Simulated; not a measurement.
Reactions of C₆H₇N (`Cc1ccncc1`).

Isolated molecules relaxed with PBE0-D4/def2-TZVP; ΔE leaves out vibrations. CCSD(T)/CBS is the MP2 limit (def2-TZVPP, def2-QZVPP) plus CCSD(T) − MP2 in def2-TZVPP, frozen cores. This one scheme is used for every species, atoms too. Functionals use def2-TZVPP. B3LYP here is the variant with VWN-RPA as its local correlation; programs differ in this. Open shells (•) are unrestricted, without spin–orbit coupling. Spin–orbit coupling would lower the free atoms: a little for C. For Se outer-core shells are correlated without core-valence functions, so the limit isn't a true one: a few kJ/mol of doubt a bond, and 10 to 20 or more in all where bonds break to atoms. Scalar relativity is left out up to krypton. One conformer a species, not always the lowest.

```tsv
reaction	CCSD/CBS(def2) (kJ/mol)	HF/CBS(def2) (kJ/mol)	MP2/CBS(def2) (kJ/mol)	B3LYP-D4 (kJ/mol)	CCSD(T)/CBS(def2) (kJ/mol)
`Cc1ccncc1` + H₂O → `Oc1ccncc1` + CH₄	23	8	30	9	23
`Cc1ccncc1` → 6 C• + 7 H• + N•	6285	4685	6576	6458	6408
`Cc1ccncc1` + H₂ → `c1ccncc1` + CH₄	-59	-75	-50	-57	-55
`Cc1ccncc1` → `Cc1cccnc1`	3	5	1	3	3
`Cc1ccncc1` + `NC[SeH]` → `CNC[SeH]` + `c1ccncc1`	38	33	42	37	39
`Cc1ccncc1` → `C=C1CC(C#N)C1`	148	149	172	179	157
`Cc1ccncc1` → `[CH2]` (triplet) + `c1ccncc1`	436	299	463	442	448
`Cc1ccncc1` + `NB(N)O` → `COB(N)N` + `c1ccncc1`	65	55	73	60	66
`Cc1ccncc1` → `N#CC1=CCCC1`	50	54	68	81	58
`Cc1ccncc1` → `N#CC1C=CCC1`	61	65	81	100	70
```

Largest T1 diagnostic: 0.013, for `Oc1ccncc1`.

Wall times of runs on species here (2 to 14 atoms): PBE0-D4/def2-TZVPP single point (15 runs), 0.05 to 16 s each on 2 to 4 threads, plus one NVIDIA H100 GPU for 5 of the runs; PBE0-D4/def2-TZVP vibrational analysis (14 runs), 0.15 s to 4.9 min each on 2 to 4 threads, plus one NVIDIA H100 GPU for 5 of the runs. They ran on various AMD EPYC, Arm Neoverse and Intel Xeon processors (where recorded). Some hosts and some GPUs were shared, and the program was a development build.
